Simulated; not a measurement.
Charge is removed step by step from the 5s level of neutral dysprosium, starting from [Xe] 4f10 6s2. All-electron calculation, scalar-relativistic Kohn-Sham, BLYP, spin-unpolarised, spherical densities, finite nucleus; Fermi nuclear charge, rms radius 5.2218 fm. Program: a radial shooting solver on a logarithmic mesh with Libxc functionals. At the starting occupation the eigenvalue is -48.678 eV. Estimate the energy to remove one whole electron from this level, the eigenvalue at the end, and how far E(n) bends from a straight line.

Answer. Delta-SCF 54.526 eV; final eigenvalue -60.789 eV; the deviation from the straight line is -1.518 eV at 0.5 electron removed, the largest on the grid computed. Slater's transition state (half an electron removed) gives 54.486 eV. Integrating minus the eigenvalue over the occupation (Janak's theorem) gives 54.567 eV. In this scalar-relativistic scheme the density is built from large components alone, so the theorem holds only approximately. The mean slope of the eigenvalue, de/dn, is 12.1 eV per electron.

Timing: 5 timed runs behind this took 0.14 to 0.15 s of wall time each (median 0.15 s), on one thread (processor not recorded).
